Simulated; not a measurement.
Values are calculated unless marked as measured or tabulated.
All-electron atom: Pu12+ in [Hg] 6p2.

Level of theory: scalar-relativistic Kohn-Sham, r2SCAN, spin-polarised, spherical densities, finite nucleus; open shells are filled with parallel spins first (spin-orbit coupling, left out, can overturn this in heavy ions); meta-GGA in the generalised Kohn-Sham scheme; Fermi nuclear charge, rms radius 5.8948 fm (a radial shooting solver on a logarithmic mesh with Libxc functionals).

Energy parts (Ry):
part                        energy
total                  -59032.8561
kinetic                 69981.1588
electron-nucleus      -148715.6537
Hartree                 20668.2296
exchange-correlation     -966.5908

Orbitals (lengths in bohr, moments of r in powers of bohr; r(max) is where P^2 peaks):
| orbital | occ. | eigenvalue (Ry) | <r> | r(max) |
|---|---|---|---|---|
| 1s up | 1 | -9004.642 | 0.01322 | 0.007815 |
| 1s down | 1 | -9004.624 | 0.01322 | 0.007815 |
| 2s up | 1 | -1712.545 | 0.05548 | 0.04671 |
| 2s down | 1 | -1712.541 | 0.05548 | 0.04671 |
| 2p up | 3 | -1415.268 | 0.05200 | 0.04015 |
| 2p down | 3 | -1415.257 | 0.05200 | 0.04015 |
| 3s up | 1 | -447.7620 | 0.1431 | 0.1323 |
| 3s down | 1 | -447.7560 | 0.1431 | 0.1323 |
| 3p up | 3 | -365.3744 | 0.1478 | 0.1356 |
| 3p down | 3 | -365.3666 | 0.1478 | 0.1356 |
| 3d up | 5 | -295.8746 | 0.1347 | 0.1111 |
| 3d down | 5 | -295.8661 | 0.1347 | 0.1111 |
| 4s up | 1 | -127.1716 | 0.3090 | 0.2943 |
| 4s down | 1 | -127.1564 | 0.3090 | 0.2943 |
| 4p up | 3 | -100.1629 | 0.3334 | 0.3153 |
| 4p down | 3 | -100.1480 | 0.3334 | 0.3153 |
| 4d up | 5 | -73.60495 | 0.3456 | 0.3182 |
| 4d down | 5 | -73.58796 | 0.3455 | 0.3182 |
| 4f up | 7 | -45.83100 | 0.3396 | 0.2757 |
| 4f down | 7 | -45.81313 | 0.3395 | 0.2757 |
| 5s up | 1 | -39.72548 | 0.6358 | 0.6073 |
| 5s down | 1 | -39.68663 | 0.6363 | 0.6076 |
| 5p up | 3 | -31.15645 | 0.7104 | 0.6726 |
| 5p down | 3 | -31.12850 | 0.7104 | 0.6731 |
| 5d up | 5 | -22.12311 | 0.8109 | 0.7500 |
| 5d down | 5 | -22.08207 | 0.8081 | 0.7501 |
| 6s up | 1 | -16.33181 | 1.250 | 1.212 |
| 6s down | 1 | -16.04427 | 1.237 | 1.202 |
| 6p up | 2 | -13.53384 | 1.404 | 1.368 |
| 6p down | 0 | -13.18520 | 1.398 | 1.363 |

The highest occupied level is 6p up at -184.14 eV. For comparison, the ionisation energy in NIST's Atomic Spectra Database is 200 eV (theoretical). In exact Kohn-Sham theory the highest level is minus the ionisation energy; the functional's error, spin-orbit coupling or QED terms that a run lacks, the filling of open shells and the uncertainty of a tabulated value can all part the two. Spin moment in Bohr magnetons: 2.

The run behind this needed 0.22 s on one thread (processor not recorded).
